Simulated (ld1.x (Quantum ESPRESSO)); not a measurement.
# Building the RRKJ potential for plutonium (Pu) (PBEsol, scalar-relativistic).

plutonium, norm-conserving RRKJ (Kleinman–Bylander form), made with ld1.x (Quantum ESPRESSO) 7.5 (PBEsol, scalar-relativistic). Core [Xe] 4f14 5d10, reference 5f5 6s2 6p6 6d1 7s2 7p0. Waves: 6p (bound): rc 1.90 bohr; 6d (bound): rc 3.55 bohr; 5f (bound): rc 1.55 bohr; 6s (bound): rc 1.75 bohr. Local part: the s channel. Core correction: a·sin(br)/r model core inside 0.75 bohr.

Occupied shells without a wave of their own: 7s. They enter only through the test configuration that unscreens the potential, and ld1.x also counts them in the model core charge.

**Question.** Is a potential produced?

**Answer.** No. ld1.x (Quantum ESPRESSO) 7.5 stopped with "compute_phi: phi has nodes before r_c": the RRKJ expansion in Bessel functions gave a pseudo-wave with a node inside its radius. Before that it printed "This function has    1 nodes for 0 < r <    1.881".

Timing: the calculation behind this lasted 0.21 s of wall time on one thread (processor not recorded).
